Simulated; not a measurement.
All-electron atom: the francium ion Fr4+ in [Hg] 6p(1/2: 1, 3/2: 2). Method: Dirac Kohn-Sham, relativistic LDA (MacDonald-Vosko exchange, VWN5 correlation), spin-unpolarised, spherical densities, finite nucleus; Fermi nuclear charge, rms radius 5.6951 fm; computed with a radial shooting solver on a logarithmic mesh with Libxc functionals.

Unscreened Slater integrals over Kohn-Sham orbitals (hartree). Large and small components are both included.

integral,value
"F0(6p3/2,6p3/2)",0.43575
"F2(6p3/2,6p3/2)",0.24074
"F0(6p3/2,6p1/2)",0.45532
"G2(6p3/2,6p1/2)",0.24161
"F0(6p3/2,6s1/2)",0.47455
"G1(6p3/2,6s1/2)",0.28997
"F0(6p3/2,5d5/2)",0.52779
"F2(6p3/2,5d5/2)",0.17903
"G1(6p3/2,5d5/2)",0.057293
"G3(6p3/2,5d5/2)",0.053929
"F0(6p1/2,6p1/2)",0.47941
"F0(6p1/2,6s1/2)",0.50356
"G1(6p1/2,6s1/2)",0.34580
"F0(6p1/2,5d5/2)",0.57237
"G3(6p1/2,5d5/2)",0.077729
"F0(6s1/2,6s1/2)",0.53335
"F0(6s1/2,5d5/2)",0.62352
"G2(6s1/2,5d5/2)",0.12251
"F0(5d5/2,5d5/2)",0.86415
"F2(5d5/2,5d5/2)",0.45732
"F4(5d5/2,5d5/2)",0.30952

The run behind this took 0.22 s of wall time on one thread (processor not recorded).
